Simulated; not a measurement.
Input (r2SCANh/def2-TZVPD):

Input:
```yaml
crystal:
  periodic: [false, false, false]
  atoms:
    - {symbol: Si, position_ang: [-0.87920555, -0.78195471, 1.06171613]}
    - {symbol: H, position_ang: [-1.89911641, -1.21899959, 0.01694135]}
    - {symbol: Br, position_ang: [0.40594269, 0.34761045, -0.42517049]}
basis:
  gaussian:
    orbitals: def2-TZVPD
hamiltonian:
  xc: {name: r2SCANh}
output: {forces: true}
```

Output:

```
Functional definition: r2SCANh
integrals: 0.04 GiB planned
763 factors; their error is unknown
mean field: 0.37 GiB planned
mean field evaluation 1: about -77938.2545 eV, gradient 9.9e0 eV
mean field evaluation 2: about -77938.4282 eV, gradient 6.7e0 eV
mean field evaluation 4: about -77938.5754 eV, gradient 6.6e-1 eV
mean field evaluation 8: about -77938.6987 eV, gradient 1.7e-1 eV
mean field evaluation 16: about -77938.6987 eV, gradient 2.1e-5 eV
mean field -77938.69871891 eV, -2864.1943491725 hartree, gradient 2.1e-5 eV, S^2 0.000000; 0 other end points of the search recorded, 0 dependent functions left out
the calculation of the forces begins
reference -77938.69873037 eV, -2864.1943495937 hartree; 25, 25 occupied and 84, 84 virtual orbitals, 763 factors
Total energy: -77938.69873037 eV, -2864.1943495937 hartree
Atom 0 at    -0.879206    -0.781955     1.061716 Å, force     0.150203     0.129695    -0.162527 eV/Å
Atom 1 at    -1.899116    -1.219000     0.016941 Å, force     0.018211     0.013673    -0.009768 eV/Å
Atom 2 at     0.405943     0.347610    -0.425170 Å, force    -0.168414    -0.143368     0.172294 eV/Å
Dipole moment:    -0.159694    -0.121380     0.092838 e Å
```
